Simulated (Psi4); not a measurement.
Here is a job for Psi4.
```
memory 2 GB

molecule {
-1 1
  C    -0.00450711   -0.16012117    1.14423294
  N     0.05359214    0.63577940   -0.00002007
  C    -0.02236646   -0.15868797   -1.14422288
  H     0.82977693   -0.94369191    1.23989698
  H     0.05529176    0.46516035    2.04681331
  H    -0.95658511   -0.79311257    1.25393224
  H     0.81031525   -0.94213013   -1.25387748
  H     0.02334443    0.46772410   -2.04684276
  H    -0.97604679   -0.79155078   -1.23984221
}

set basis 6-31g*

energy('wb97x')
print_variables()
```

Q: Estimate the nuclear repulsion energy that WB97X/6-31G* (Psi4) returns for this input.

A: 77.4960 Eh

Q: Predict the total energy from WB97X/6-31G*.

A: -134.452182 Ha

Q: Give the number of basis functions at the level WB97X/6-31G*.

A: 57

A gas-phase anion may not be bound at this level; its values then depend on the basis.
